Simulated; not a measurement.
Reactions of CH₈GeO₃Si, SMILES `CO[SiH](O)[GeH2][OH]`.

Isolated molecules relaxed with PBE0-D4/def2-TZVP; ΔE leaves out vibrations. CCSD(T)/CBS adds triple-zeta CCSD(T) − MP2 to the extrapolated MP2 energy (def2 sets, frozen cores). This one scheme is used for every species. DFT in def2-TZVPP. No spin–orbit coupling; open shells (•) take unrestricted orbitals. For Br, Ge outer-core shells are correlated without core-valence functions, which leaves a few kJ/mol of doubt a bond. Scalar relativity is left out up to krypton. One conformer a species, not always the lowest.

```json
{"reaction": "`CO[SiH](O)[GeH2][OH]` + `O[SiH2][O][GeH2][OH]` → `CO[SiH](O)O[SiH2]O` + `[OH][GeH2][GeH2][OH]`", "PBE0-D4 (kcal/mol)": "-22.1", "ωB97M-V (kcal/mol)": "-22.7", "B2PLYP (kcal/mol)": "-22.2", "r2SCAN-D4 (kcal/mol)": "-23.0", "CCSD(T)/CBS(def2) (kcal/mol)": "-22.4"}
{"reaction": "`CO[SiH](O)[GeH2][OH]` → `C[O][GeH2][OH]` + `O[SiH]`", "PBE0-D4 (kcal/mol)": "67.5", "ωB97M-V (kcal/mol)": "62.9", "B2PLYP (kcal/mol)": "61.8", "r2SCAN-D4 (kcal/mol)": "68.4", "CCSD(T)/CBS(def2) (kcal/mol)": "64.3"}
{"reaction": "`CO[SiH](O)[GeH2][OH]` → `C[O]`• + `O[SiH][GeH2][OH]`•", "PBE0-D4 (kcal/mol)": "112.1", "ωB97M-V (kcal/mol)": "118.9", "B2PLYP (kcal/mol)": "115.6", "r2SCAN-D4 (kcal/mol)": "110.5", "CCSD(T)/CBS(def2) (kcal/mol)": "122.0"}
{"reaction": "`CO[SiH](O)[GeH2][OH]` → `O[SiH2][GeH2][OH]` + `C=O`", "PBE0-D4 (kcal/mol)": "55.7", "ωB97M-V (kcal/mol)": "55.0", "B2PLYP (kcal/mol)": "51.5", "r2SCAN-D4 (kcal/mol)": "55.7", "CCSD(T)/CBS(def2) (kcal/mol)": "54.5"}
{"reaction": "`CO[SiH](O)[GeH2][OH]` + CH₄ → `C[SiH](O)[GeH2][OH]` + CH₃OH", "PBE0-D4 (kcal/mol)": "27.4", "ωB97M-V (kcal/mol)": "29.5", "B2PLYP (kcal/mol)": "30.0", "r2SCAN-D4 (kcal/mol)": "29.6", "CCSD(T)/CBS(def2) (kcal/mol)": "29.1"}
{"reaction": "`CO[SiH](O)[GeH2][OH]` + HCl → `[OH][GeH2][SiH](O)Cl` + CH₃OH", "PBE0-D4 (kcal/mol)": "-0.9", "ωB97M-V (kcal/mol)": "0.6", "B2PLYP (kcal/mol)": "1.1", "r2SCAN-D4 (kcal/mol)": "0.1", "CCSD(T)/CBS(def2) (kcal/mol)": "0.9"}
{"reaction": "`CO[SiH](O)[GeH2][OH]` + ethylene → `C=C[SiH](O)[GeH2][OH]` + CH₃OH", "PBE0-D4 (kcal/mol)": "23.4", "ωB97M-V (kcal/mol)": "25.6", "B2PLYP (kcal/mol)": "26.5", "r2SCAN-D4 (kcal/mol)": "25.4", "CCSD(T)/CBS(def2) (kcal/mol)": "25.2"}
{"reaction": "`CO[SiH](O)[GeH2][OH]` + H₂ → `O[SiH2][GeH2][OH]` + CH₃OH", "PBE0-D4 (kcal/mol)": "22.8", "ωB97M-V (kcal/mol)": "25.0", "B2PLYP (kcal/mol)": "23.7", "r2SCAN-D4 (kcal/mol)": "25.4", "CCSD(T)/CBS(def2) (kcal/mol)": "24.6"}
{"reaction": "`CO[SiH](O)[GeH2][OH]` + `CO[SiH](O)Cl` → `C[O][GeH2][OH]` + `CO[Si@@H](O)[Si@@H](O)Cl`", "PBE0-D4 (kcal/mol)": "25.2", "ωB97M-V (kcal/mol)": "27.4", "B2PLYP (kcal/mol)": "26.0", "r2SCAN-D4 (kcal/mol)": "26.4", "CCSD(T)/CBS(def2) (kcal/mol)": "26.3"}
{"reaction": "`CO[SiH](O)[GeH2][OH]` + HBr → `CO[SiH](O)Br` + `[OH][GeH3]`", "PBE0-D4 (kcal/mol)": "-22.3", "ωB97M-V (kcal/mol)": "-23.9", "B2PLYP (kcal/mol)": "-23.9", "r2SCAN-D4 (kcal/mol)": "-23.6", "CCSD(T)/CBS(def2) (kcal/mol)": "-23.8"}
```

Largest T1 diagnostic: 0.019, for `C[O]`•.

Wall-clock times of runs on species here (2 to 15 atoms): B97M-V/def2-TZVPP single point (14 runs), 0.15 to 8 s each on 2 to 4 threads; PBE0-D4/def2-TZVPP single point (23 runs), 0.05 to 9 s each on 2 to 4 threads, plus one NVIDIA H100 GPU for 5 of the runs; r2SCAN-D4/def2-TZVPP single point (23 runs), 0.2 to 11 s each on 2 to 4 threads, plus one NVIDIA H100 GPU for 5 of the runs; CCSD(T)/def2-TZVPP single point (23 runs), 0.1 s to 3.1 min each on 2 to 4 threads, plus one NVIDIA H100 GPU for 9 of the runs; PBE0-D4/def2-TZVP vibrational analysis (14 runs), 0.15 s to 2.5 min each on 2 to 4 threads; PBE0-D4/def2-TZVP relaxation (23 runs), 0.15 to 72 s each on 2 to 4 threads, plus one NVIDIA H100 GPU for 9 of the runs. They ran on various AMD EPYC, Arm Neoverse and Intel Xeon processors (where recorded). Some hosts and some GPUs were shared, so the times are rough. The program was a development build.
